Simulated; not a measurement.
Ionisation ladder of protactinium, from Pa to Pa2+. Each ion is in the ground configuration listed by NIST, and IE = E(next ion) - E(this ion). All-electron calculation, scalar-relativistic Kohn-Sham, r2SCAN, spin-unpolarised, spherical densities, finite nucleus; meta-GGA in the generalised Kohn-Sham scheme; Fermi nuclear charge, rms radius 5.6995 fm. Program: a radial shooting solver on a logarithmic mesh with Libxc functionals.

species     configuration  IE, Delta-SCF (eV)  -e(HOMO) (eV)  HOMO  <r> HOMO (bohr)  IE, NIST (eV)       kind  error (eV)
Pa       [Rn] 5f2 6d1 7s2               5.262          2.064    5f             1.61            5.9  semi-emp.      -0.628
Pa+          [Rn] 5f2 7s2              12.717          9.214    5f             1.55           11.9  semi-emp.      +0.817
Pa2+         [Rn] 5f2 6d1              17.385         13.625    6d             2.78           18.6  semi-emp.      -1.215

Reference values: NIST Atomic Spectra Database (exp. = measured, semi-emp. = semi-empirical, theory = theoretical value adopted there). Errors are taken from the NIST values before rounding. The ionisation energy per charge of the ion left behind rises most, in proportion, at Pa+ ([Rn] 5f2 7s2), from 5.262 to 6.359 eV. Against the entries that are not theoretical the mean signed error is -3.4 % and the largest -10.7 %. Spin polarisation and multiplet splitting are left out, so open shells lie too high by an amount that depends on their filling. Spin-orbit splitting is averaged out at the scalar-relativistic level.

Beside tabulated values, note that spin-unpolarised runs miss the spin-polarisation part of the exchange energy of open shells, and scalar-relativistic runs lack spin-orbit coupling.

Time and hardware: 4 timed runs behind this took 0.15 to 3.1 s of wall time each, on one thread (processor not recorded).
